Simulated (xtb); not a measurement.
xtb input (GFN1-xTB):

```bash
xtb mol.xyz --gfn 1 --sp --chrg 0 --uhf 0
```
mol.xyz:
```
3

Pb     0.13000773     0.11681250     0.36359047
F      0.92457549     1.43740443    -1.00083118
Cl    -1.11657722    -1.32442733    -1.22393751
```

Output:

```
           -------------------------------------------------
          |                Calculation Setup                |
           -------------------------------------------------

           -------------------------------------------------
          |                 G F N 1 - x T B                 |
           -------------------------------------------------

        Reference                      10.1021/acs.jctc.7b00118
      * Hamiltonian:
        H0-scaling (s, p, d)           1.850000    2.250000    2.000000
        zeta-weighting                 0.000000
      * Dispersion:
        s8                             2.400000
        a1                             0.630000
        a2                             5.000000
        s9                             0.000000
      * Repulsion:
        kExp                           1.500000
        rExp                           1.000000
      * Coulomb:
        alpha                          2.000000
        third order                    atomic
        anisotropic                    false
      * Halogen bond correction:
        rad-scale                      1.300000
        damping                        0.440000

          ...................................................
          :                      SETUP                      :
          :.................................................:
          :  # basis functions                  18          :
          :  # atomic orbitals                  17          :
          :  # shells                            7          :
          :  # electrons                        18          :
          :  # halogen bonds                     0          :
          :  max. iterations                   250          :
          :  Hamiltonian                  GFN1-xTB          :
          :  restarted?                      false          :
          :  GBSA solvation                  false          :
          :  PC potential                    false          :
          :  electronic temp.          300.0000000     K    :
          :  accuracy                    1.0000000          :
          :  -> integral cutoff          0.2500000E+02      :
          :  -> integral neglect         0.1000000E-07      :
          :  -> SCF convergence          0.1000000E-05 Eh   :
          :  -> wf. convergence          0.2000000E-04 e    :
          :  Broyden damping             0.4000000          :
          :  net charge                          0          :
          :  unpaired electrons                  0          :
          ...................................................

 iter      E             dE          RMSdq      gap      omega  full diag
   1    -11.0790704 -0.110791E+02  0.608E+00    4.30       0.0  T
   2    -11.0972837 -0.182133E-01  0.165E+00    3.17       1.0  T
   3    -11.0981136 -0.829895E-03  0.184E+00    3.68       1.0  T
   4    -11.1003684 -0.225477E-02  0.284E-01    3.32       1.0  T
   5    -11.1004862 -0.117809E-03  0.160E-01    3.44       1.0  T
   6    -11.1005656 -0.793838E-04  0.249E-02    3.39       2.3  T
   7    -11.1005675 -0.193609E-05  0.320E-03    3.40      18.0  T
   8    -11.1005675 -0.298511E-07  0.334E-04    3.39     172.9  T
   9    -11.1005675 -0.298154E-09  0.111E-04    3.39     520.0  T
  10    -11.1005675 -0.419949E-10  0.544E-07    3.39  100000.0  T

   *** convergence criteria satisfied after 10 iterations ***

         #    Occupation            Energy/Eh            Energy/eV
      -------------------------------------------------------------
         1        2.0000           -0.8691360             -23.6504
       ...           ...                  ...                  ...
         3        2.0000           -0.7147084             -19.4482
         4        2.0000           -0.4791885             -13.0394
         5        2.0000           -0.4666889             -12.6993
         6        2.0000           -0.4655884             -12.6693
         7        2.0000           -0.4524344             -12.3114
         8        2.0000           -0.4514619             -12.2849
         9        2.0000           -0.4400440             -11.9742 (HOMO)
        10                         -0.3152839              -8.5793 (LUMO)
        11                         -0.1819998              -4.9525
        12                         -0.1634338              -4.4473
        13                         -0.0027041              -0.0736
        14                         -0.0026948              -0.0733
       ...                                ...                  ...
        17                          0.0367355               0.9996
      -------------------------------------------------------------
                  HL-Gap            0.1247601 Eh            3.3949 eV
             Fermi-level           -0.3776640 Eh          -10.2768 eV

 SCC (total)                   0 d,  0 h,  0 min,  0.003 sec
 SCC setup                      ...        0 min,  0.000 sec (  2.278%)
 Dispersion                     ...        0 min,  0.000 sec (  1.115%)
 classical contributions        ...        0 min,  0.000 sec (  0.515%)
 integral evaluation            ...        0 min,  0.001 sec ( 22.868%)
 iterations                     ...        0 min,  0.001 sec ( 41.340%)
 molecular gradient             ...        0 min,  0.001 sec ( 27.153%)
 printout                       ...        0 min,  0.000 sec (  4.354%)

         :::::::::::::::::::::::::::::::::::::::::::::::::::::
         ::                     SUMMARY                     ::
         :::::::::::::::::::::::::::::::::::::::::::::::::::::
         :: total energy             -11.098595465466 Eh    ::
         :: gradient norm              0.003563775640 Eh/a0 ::
         :: HOMO-LUMO gap              3.394895683670 eV    ::
         ::.................................................::
         :: SCC energy               -11.100567539779 Eh    ::
         :: -> electrostatic           0.086113310079 Eh    ::
         :: repulsion energy           0.002657323509 Eh    ::
         :: dispersion energy         -0.000685249195 Eh    ::
         :: halogen bond corr.         0.000000000000 Eh    ::
         :: add. restraining           0.000000000000 Eh    ::
         :: total charge               0.000000000000 e     ::
         :::::::::::::::::::::::::::::::::::::::::::::::::::::

           -------------------------------------------------
          |                Property Printout                |
           -------------------------------------------------

    * Orbital Energies and Occupations

         #    Occupation            Energy/Eh            Energy/eV
      -------------------------------------------------------------
         1        2.0000           -0.8691360             -23.6504
         2        2.0000           -0.7832694             -21.3138
         3        2.0000           -0.7147084             -19.4482
         4        2.0000           -0.4791885             -13.0394
         5        2.0000           -0.4666889             -12.6993
         6        2.0000           -0.4655884             -12.6693
         7        2.0000           -0.4524344             -12.3114
         8        2.0000           -0.4514619             -12.2849
         9        2.0000           -0.4400440             -11.9742 (HOMO)
        10                         -0.3152839              -8.5793 (LUMO)
        11                         -0.1819998              -4.9525
        12                         -0.1634338              -4.4473
        13                         -0.0027041              -0.0736
        14                         -0.0026948              -0.0733
        15                          0.0038372               0.1044
        16                          0.0086555               0.2355
Note: The following floating-point exceptions are signalling: IEEE_DENORMAL
normal termination of xtb
        17                          0.0367355               0.9996
      -------------------------------------------------------------
                  HL-Gap            0.1247601 Eh            3.3949 eV
             Fermi-level           -0.3776640 Eh          -10.2768 eV

  Mulliken/CM5 charges         n(s)   n(p)   n(d)
     1Pb    0.82602  0.87600   1.971  1.203  0.000
     2F    -0.45277 -0.48745   1.865  5.588  0.000
     3Cl   -0.37325 -0.38855   1.961  5.418 -0.005

Wiberg/Mayer (AO) data.
largest (>0.10) Wiberg bond orders for each atom

 ---------------------------------------------------------------------------
     #   Z sym  total        # sym  WBO       # sym  WBO       # sym  WBO
 ---------------------------------------------------------------------------
     1  82 Pb   1.835 --     3 Cl   0.956     2 F    0.880
     2   9 F    0.928 --     1 Pb   0.880
     3  17 Cl   1.004 --     1 Pb   0.956
 ---------------------------------------------------------------------------

Topologies differ in total number of bonds
Writing topology from bond orders to xtbtopo.mol

 dipole moment from electron density (au)
     X       Y       Z
   0.2759  -0.0387   2.4660  total (Debye):    6.308

           -------------------------------------------------
          | TOTAL ENERGY              -11.098595465466 Eh   |
          | GRADIENT NORM               0.003563775640 Eh/α |
          | HOMO-LUMO GAP               3.394895683670 eV   |
           -------------------------------------------------

------------------------------------------------------------------------
------------------------------------------------------------------------
 total:
 SCF:
```
